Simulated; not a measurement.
Calculated with an electronic-structure code (gas phase, PBE0-D4/def2-TZVP geometries, no zero-point term in ΔE). CCSD(T)/CBS adds triple-zeta CCSD(T) − MP2 to the extrapolated MP2 energy (def2 sets, frozen cores). DFT in def2-TZVPP. For Ti outer-core shells are correlated without core-valence functions, which leaves a few kJ/mol of doubt a bond. Scalar relativity is left out up to krypton. Each species was taken in one conformer, which may not be the lowest.

`[OH][Ti]([OH])([F])[Cl]` + `C#C[SiH2]S` → `[OH][Ti]([F])([SH])[Cl]` + `C#C[SiH2]O`  (redistribution)

```csv
level,ΔE (kJ/mol)
r2SCAN-D4,-5.7
ωB97M-V,-2.2
PBE,-0.6
r2SCAN,-5.7
HF/def2-TZVPP,-1.8
CCSD(T)/def2-TZVPP,-8.1
MP2/CBS(def2),-12.6
CCSD/CBS(def2),-2.4
```

What does CCSD(T)/CBS give? (Estimate.)

Computed: -7.9 kJ/mol. The listed levels differ from it by 2.2, 5.7, 7.3, 2.2, 6.1, -0.2, -4.7, 5.5 kJ/mol.

Largest T1 diagnostic among the species: 0.025, so the coupled-cluster value is less sure than usual.

In def2-TZVPP, CCSD(T) changes the Hartree–Fock value by −6.3 kJ/mol (the triples alone add −5.5 kJ/mol) and MP2 changes it by −10.9 kJ/mol.

CCSD(T)/CBS has its own doubt, a few kJ/mol and more with outer-core shells, so smaller differences from it don't rank the levels.

Wall-clock times of runs on species here (7 to 8 atoms): PBE0-D4/def2-TZVPP single point (4 runs), 2.6 to 7.5 s each; PBE0-D4/def2-TZVP vibrational analysis (3 runs), 1.7 to 2 min each. They ran on 2 to 4 threads of AMD EPYC 7R13 or Arm Neoverse V1. The hosts were shared, and the program was a development build.
